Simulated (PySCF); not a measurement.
MP2, SCS-MP2 and SOS-MP2 from spin components

System: thiooxirane (C$_{2}$H$_{4}$S), singlet, geometry from GFN2-xTB. Level: MP2/6-31G* in PySCF. Sums are taken with unrounded values, so a last digit can differ.

Here is a job for PySCF.
```python
from pyscf import gto, scf, mp

mol = gto.Mole()
mol.atom = '''
    C     0.01173100   -0.72708757   -0.79850692
    S     0.00262325   -0.01384904    0.85337863
    C    -0.01656607    0.75261357   -0.77440663
    H    -0.88881533   -1.25980956   -1.07214441
    H     0.93050588   -1.22493589   -1.07717098
    H     0.88233454    1.29402388   -1.03614401
    H    -0.93698668    1.25915021   -1.03111744
'''
mol.basis = '6-31g*'
mol.verbose = 4
mol.build()

mf = scf.RHF(mol)
mf.kernel()

pt = mp.MP2(mf)
pt.kernel()
print('E(MP2) = %.10f' % pt.e_tot)
mf.analyze()
```

It gave an SCF energy of -475.544580 Eh, a same-spin correlation energy of -0.097112 Eh and an opposite-spin one of -0.293307 Eh.

Problem. Work out the MP2, SCS-MP2 (6/5 and 1/3) and SOS-MP2 (1.3 and 0) correlation and total energies.

Solution. MP2: -0.293307 + (-0.097112) = -0.390419 Eh, total -475.934999 Eh, as the program printed. SCS-MP2: 1.2 × (-0.293307) + (-0.097112)/3 = -0.384339 Eh, total -475.928919 Eh. SOS-MP2: 1.3 × (-0.293307) = -0.381299 Eh, total -475.925879 Eh. Opposite spins carry 75 % of the MP2 correlation; same-spin pairs are already kept apart by exchange.
